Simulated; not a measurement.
Isolated molecules relaxed with PBE0-D4/def2-TZVP; ΔE leaves out vibrations. CCSD(T)/CBS adds triple-zeta CCSD(T) − MP2 to the extrapolated MP2 energy (def2 sets, frozen cores). This one scheme is used for every species. DFT in def2-TZVPP. For Se outer-core shells are correlated without core-valence functions, which leaves a few kJ/mol of doubt a bond. Scalar relativity is left out up to krypton. Each species was taken in one conformer, which may not be the lowest.

Consider the ligand exchange at a B–C bond: `O=CCB(F)F` + `C[SeH]` → `C[Se]B(F)F` + `CC=O`.

```
         level  ΔE (eV)
        PBE-D4    -0.56
MP2/def2-QZVPP    -0.58
```

(1) What does CCSD(T)/CBS give? (Best estimate.)

Largest T1 diagnostic among the species: 0.014.

Results:

(1) The calculation gave: -0.54 eV. The listed levels differ from it by -0.02, -0.04 eV.

In def2-TZVPP, CCSD(T) changes the Hartree–Fock value by −0.07 eV (the triples alone add −0.02 eV) and MP2 changes it by −0.11 eV.

CCSD(T)/CBS has its own doubt, a few kJ/mol and more with outer-core shells, so smaller differences from it don't rank the levels.

Wall-clock times of runs on species here (6 to 9 atoms): PBE-D4/def2-TZVPP single point (4 runs), 0.8 to 2.1 s each; CCSD(T)/def2-TZVPP single point (4 runs), 8.5 s to 2.8 min each. They ran on 2 to 4 threads of Arm Neoverse V1 (where recorded). Some hosts were shared, and the program was a development build.
